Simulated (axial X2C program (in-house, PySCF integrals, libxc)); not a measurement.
# Low determinants of NoSi at the PBE0 level, two-component

Calculated with an in-house relativistic program for diatomic molecules. Two-component (2c) means X2C with spin–orbit coupling and atomic mean-field two-electron Coulomb and Gaunt terms. Basis: No dyall-cv3z [15s17p12d8f4g], Si dyall-v3z [8s7p2d1f] (cores contracted in-house); Gaussian nuclei, density fitting, unrestricted open shells. Masses: No 259.101 u, Si 27.977 u.

Search at 2.821 Å (vertical energies from the lowest determinant):

| ΔE (eV) | state | electrons beyond evenly filled partner blocks | electrons in ±ω = 1/2, 3/2, 5/2, 7/2 |
| --- | --- | --- | --- |
| 0.00 | Ω = 1 | ω = -1/2, ω = 3/2 | 65 33 14 4 |
| 0.69 | Ω = 0 | none | 66 32 14 4 |
| 0.79 | Ω = 2 | ω = 1/2, ω = 3/2 | 65 33 14 4 |
| 0.90 | Ω = 0 | none | 64 34 14 4 |
| 1.21 | Ω = 1 | 2 × ω = 1/2 | 66 32 14 4 |
| 1.52 | Ω = 0 | 3 × ω = 1/2, ω = -3/2 | 65 33 14 4 |
| 2.01 | Ω = 1 | 2 × ω = 1/2 | 64 34 14 4 |

Lowest determinant, Ω = 1 (⟨Sz⟩ = 0.99, ⟨Lz⟩ = 0.01 at PBE0): Re = 2.818 Å, ωe = 208.3 cm⁻¹.

The determinant in row 2 of the search, Ω = 0 (closed shell), was followed along the bond at PBE0; measured from the minimum of the lowest determinant it gives:

Te = 0.688 eV (5545 cm⁻¹), Re = 2.767 Å, ωe = 224.7 cm⁻¹.

The determinant in row 3 of the search, Ω = 2 (⟨Sz⟩ = 0.04, ⟨Lz⟩ = 1.96 at PBE0), was followed along the bond at PBE0; measured from the minimum of the lowest determinant it gives:

Te = 0.789 eV (6364 cm⁻¹), Re = 2.799 Å, ωe = 217.4 cm⁻¹.

**Question.** Compare the bond of the determinant in row 2 with that of the lowest one.

**Answer.** At PBE0 its Re is 0.051 Å shorter and its force constant, which goes as ωe², is 1.16 times that of the lowest determinant. T0 ≈ Te + Δωe/2 = 5545 + (8) = 5553 cm⁻¹.

The search compares states at one distance, so a state with another bond length can lie lower; it is not exhaustive and yields mostly the lowest determinant of each block pattern, so other components and higher states of one pattern are missing. These are energies of single determinants, not of spin-adapted states; PBE0 term energies can be off by some tenths of an eV, and the functional has no current term. Open-shell Ω = 0 determinants with evenly filled partner blocks cannot be reached by this program, so the Ω shown need not be the lowest component. The lowest determinant need not be the ground state where others lie within half an eV. A closed-shell Ω = 0 row of a π² shell mixes the 0⁺ component of the triplet with ¹Σ⁺ and matches no level; 0⁺ can lie lowest.

Run times: 4 timed runs behind this (inputs of 2 atoms) took 5.4 to 90 s of wall time each, on 2 threads of Intel Xeon Platinum 8488C (Sapphire Rapids). The hosts were shared, so the times are rough.
